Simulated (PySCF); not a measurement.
## How methods differ on the ionisation energy of Ac⁸¹⁺

Ac⁸¹⁺ [He] 2s2 2p4 (3P) → Ac⁸²⁺ [He] 2s2 2p3 (4S), as a difference of total energies. Calculation: PySCF 2.14, in an uncontracted even-tempered set (18 s from 65 bohr⁻², ratio 2.2; 13 p from 84 bohr⁻², ratio 2.2; 5 d from 320 bohr⁻², ratio 2.4; 5 f from 490 bohr⁻², ratio 2.4; 4 g from 730 bohr⁻², ratio 2.4); the spin-free X2C one-electron Hamiltonian (Gaussian nucleus). Correlated levels: nothing frozen; virtual orbitals above 40 to 60 times the deepest correlated orbital energy dropped. The calculations carry no spin-orbit coupling.

| method | ionisation energy (eV) |
| --- | --- |
| UHF | 25306.5 |
| LDA | 25294.7 |
| PBE | 25310.3 |
| PBE0 | 25309.8 |
| r2SCAN | 25314.4 |
| B3LYP | 25310.8 |
| BHandHLYP | 25310.4 |
| MP2 (all electrons) | 25308.4 |
| SCS-MP2 (all electrons) | 25308.5 |

Spin-orbit coupling is strong in these open shells (close to jj coupling). The scalar numbers leave it out and a first-order estimate fails, so it can dominate the gap to the real levels.

For this ion Breit and QED terms and the two-electron picture change, all absent here, outweigh the differences among the correlated methods.

For comparison: 24340 ± 160 eV (theoretical estimate listed by NIST; NIST Atomic Spectra Database, ionization energies).
